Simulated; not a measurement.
Excited configurations of Lr I: one electron is placed in a higher orbital outside [Rn] 5f14 7s2. The ground configuration is [Rn] 5f14 7s2 7p1. Method: Dirac Kohn-Sham, PBEsol, spin-unpolarised, spherical densities, finite nucleus; open shells fill j = l - 1/2 first; Fermi nuclear charge, rms radius 5.95 fm (estimated from 0.836 A^(1/3) + 0.57 fm); computed with a radial shooting solver on a logarithmic mesh with Libxc functionals. Excitation = E - E(ground); binding = E(ion) - E, where the ion is the core of charge +1; n* = 1/sqrt(2 binding) in atomic units, and the quantum defect is n - n*.

outer orbital  excitation (eV)  binding (eV)     n*  quantum defect  eigenvalue (eV)  <r> (bohr)
6d3/2                   -0.216         4.940  1.660           4.340           -1.575       3.086
7d3/2                    3.240         1.485  3.027           3.973           -0.713       11.35
7f5/2                    4.090         0.634  4.631           2.369           -0.360       28.95

Estimate the row for 6f5/2.

Answer. excitation (eV) 3.813; binding (eV) 0.912; n* 3.863; quantum defect 2.137; eigenvalue (eV) -0.424; <r> (bohr) 17.14. The Delta-SCF ionisation energy is 4.725 eV (NIST Atomic Spectra Database: 4.96 eV, measured). Self-interaction in the functional shifts the binding energies and quantum defects, so they are the method's values and not measured ones. Spin polarisation and multiplet splitting are left out, so open shells lie too high by an amount that depends on their filling. A negative excitation energy means that this level of theory puts the configuration below the NIST ground configuration.

Beside tabulated values, note that spin-unpolarised runs miss the spin-polarisation part of the exchange energy of open shells.

Time and hardware: 6 timed runs behind this took 0.27 to 0.35 s of wall time each (median 0.3 s), on one thread (processor not recorded).
